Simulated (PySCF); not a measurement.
Screening by computed properties: pick the candidate that meets the target.

Species are written as SMILES; each is one conformer at its optimised geometry, gas phase, non-relativistic unless stated; the electronic structure was computed with PySCF and density fitting.

Dipoles, sizes and rotational constants follow the conformer. The torsions of the flexible species, by atom-mapped SMILES:
- `[CH3:1][CH2:2][C:3]([CH3:4])=[C:5]=[S:6]`: C1–C2–C3–C4 -81°
- `[OH:1][CH2:2][c:3]1[cH:4][n:5][s:6][cH:7]1`: O1–C2–C3–C4 -130°, H–O1–C2–C3 60°
- `[OH:1][CH2:2][c:3]1[cH:4][n:5][cH:6][s:7]1`: O1–C2–C3–C4 93°, H–O1–C2–C3 -58°
- `[CH3:1][Si@H:2]([Cl:3])/[C:4]([F:5])=[CH:6]\[SiH3:7]`: C1–Si2–C4–F5 -104°
- `[CH3:1][CH2:2][CH2:3][CH:4]=[C:5]=[S:6]`: C1–C2–C3–C4 -65°, C2–C3–C4–C5 113°
- `[CH3:1][O:2][c:3]1[cH:4][n:5][cH:6][s:7]1`: C1–O2–C3–C4 176°

Problem. Wanted: lowest singlet excitation above 5.5 eV (TDDFT CAM-B3LYP/def2-SVPD) and smallest rotational constant below 1.2 GHz (GFN2-xTB), at GFN2-xTB geometries. Which candidate meets both?
A. `C(c1scnc1)O`
B. `CCC(C)=C=S`
C. `C[C@@H]1CCC1=S`
D. `C[Si@H](Cl)/C(F)=C\[SiH3]`
E. `OCc1cnsc1`
F. `CCCC=C=S`

Solution. D. Computed values:
```csv
species,lowest singlet excitation,smallest rotational constant
CCC(C)=C=S,2.25 eV,1.284 GHz
CCCC=C=S,2.37 eV,1.146 GHz
C[C@@H]1CCC1=S,2.52 eV,1.689 GHz
C(c1scnc1)O,5.40 eV,1.377 GHz
OCc1cnsc1,5.61 eV,1.230 GHz
C[Si@H](Cl)/C(F)=C\[SiH3],6.33 eV,0.837 GHz
```

Problem. Wanted: dipole moment between 1.7 D and 2.6 D (CAM-B3LYP/def2-SVPD) and electronic spatial extent ⟨r²⟩ about the centre of nuclear charge above 1000 bohr² (CAM-B3LYP/def2-SVPD), at GFN2-xTB geometries. Which candidate meets both?
A. `C[C@@H]1CCC1=S`
B. `C(c1scnc1)O`
C. `CCCC=C=S`
D. `CCC(C)=C=S`
E. `OCc1cnsc1`
F. `C[Si@H](Cl)/C(F)=C\[SiH3]`

Solution. C. Computed values:
```
                  species  dipole moment  electronic spatial extent ⟨r²⟩ about the centre of nuclear charge
              C(c1scnc1)O         0.57 D                                                          858 bohr²
                OCc1cnsc1         1.08 D                                                          921 bohr²
C[Si@H](Cl)/C(F)=C\[SiH3]         1.52 D                                                         1510 bohr²
                 CCCC=C=S         1.91 D                                                         1017 bohr²
               CCC(C)=C=S         2.21 D                                                          941 bohr²
           C[C@@H]1CCC1=S         2.97 D                                                          747 bohr²
```

Problem. Wanted: HOMO–LUMO gap below 6.7 eV (CAM-B3LYP/def2-SVPD) and HOMO energy above -7.4 eV (CAM-B3LYP/def2-SVPD), at GFN2-xTB geometries. Which candidate meets both?
A. `C(/[SiH3])=C(/[Si@H](C)Cl)F`
B. `COc1cncs1`
C. `C[C@@H]1CCC1=S`
D. `CCC(C)=C=S`
E. `s1ncc(c1)CO`
F. `CCCC=C=S`

Solution. D. Computed values:
```
                    species  HOMO–LUMO gap  HOMO energy
                 CCC(C)=C=S        6.44 eV     -7.22 eV
                   CCCC=C=S        6.58 eV     -7.51 eV
             C[C@@H]1CCC1=S        6.74 eV     -7.64 eV
                  COc1cncs1        8.33 eV     -7.76 eV
                s1ncc(c1)CO        8.71 eV     -8.84 eV
C(/[SiH3])=C(/[Si@H](C)Cl)F        9.21 eV     -9.16 eV
```

Cost: 7 timed runs behind this (TDDFT CAM-B3LYP/def2-SVPD; inputs of 12 to 15 atoms) took 27 s to 1.9 min of wall time each (median 36 s), on one thread of various Arm Neoverse and Intel Xeon processors (where recorded). Some hosts were shared with other jobs, which can slow a run.
